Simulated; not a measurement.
CH₆Cl₂Si₂ (`C[Si]([SiH3])(Cl)Cl`) at its PBE0-D4/def2-TZVP geometry, where that method's forces vanish. Charge 0, multiplicity 1.

| atom | x (Å) | y (Å) | z (Å) |
| --- | --- | --- | --- |
| C1 | -0.784 | 0.424 | 1.528 |
| Si2 | -0.182 | 0.684 | -0.206 |
| Si3 | 0.919 | -1.130 | -1.184 |
| Cl4 | -1.797 | 1.159 | -1.395 |
| Cl5 | 1.110 | 2.289 | -0.217 |
| H6 | -1.495 | -0.405 | 1.561 |
| H7 | 0.055 | 0.197 | 2.189 |
| H8 | -1.282 | 1.326 | 1.891 |
| H9 | 2.118 | -1.478 | -0.375 |
| H10 | 1.334 | -0.765 | -2.562 |
| H11 | 0.004 | -2.302 | -1.230 |

Q: For each bond, give half the difference of the two atoms' forces along it (eV/Å; positive pushes the atoms apart) under PBE-D4, r2SCAN-D4, B3LYP-D4, ωB97M-V in def2-TZVPP. (Estimate.)

A: The calculation gave: 
```
   bond  length (Å)  PBE-D4  r2SCAN-D4  B3LYP-D4  ωB97M-V
 C1–Si2       1.854    0.01      -0.01      0.04    -0.01
  C1–H6       1.092    0.10      -0.01     -0.05    -0.04
  C1–H7       1.092    0.10      -0.01     -0.05    -0.04
  C1–H8       1.092    0.11       0.00     -0.05    -0.04
Si2–Si3       2.337   -0.12      -0.02      0.00    -0.03
Si2–Cl4       2.061    0.19       0.06      0.17     0.06
Si2–Cl5       2.061    0.19       0.06      0.17     0.06
 Si3–H9       1.487    0.09      -0.01     -0.07    -0.10
Si3–H10       1.485    0.09      -0.01     -0.06    -0.09
Si3–H11       1.487    0.09      -0.01     -0.07    -0.10
```

B3LYP here is the variant with VWN-RPA as its local correlation; programs differ in this.

All numbers were calculated with an electronic-structure code.

Wall times of runs on this molecule (11 atoms): PBE-D4/def2-TZVPP single point, 3.2 s; PBE0-D4/def2-TZVPP single point, 4.7 s; B3LYP-D4/def2-TZVPP single point, 7.5 s; B97M-V/def2-TZVPP single point, 10 s; PBE0-D4/def2-TZVP relaxation, 33 s; PBE0-D4/def2-TZVP vibrational analysis, 3.2 min. They ran on 4 threads (processor not recorded). The program was a development build.
